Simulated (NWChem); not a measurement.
```csv
,SMILES,formula,geometry optimised at
A,F[SiH](F)C[SiH3],CH6F2Si2,PBE-D3(BJ)/def2-SVP
B,COC(F)(F)F,C2H3F3O,PBE-D3(BJ)/def2-SVP
C,[SiH3][Mg][Br],MgSiH3Br,PBE-D3(BJ)/def2-SVP
D,[CH3][Al]([CH3])[O][SiH2]N,C2H10AlNOSi,PBE0/def2-SVP
```

### Question
Rank by vertical ionisation energy (ΔSCF), lowest first, as NWChem gives it at r2SCAN/6-31G*. Flexible species stand in one conformer each, which need not be the lowest.

### Answer
D (8.51 eV), C (9.35 eV), A (10.77 eV), B (11.61 eV)
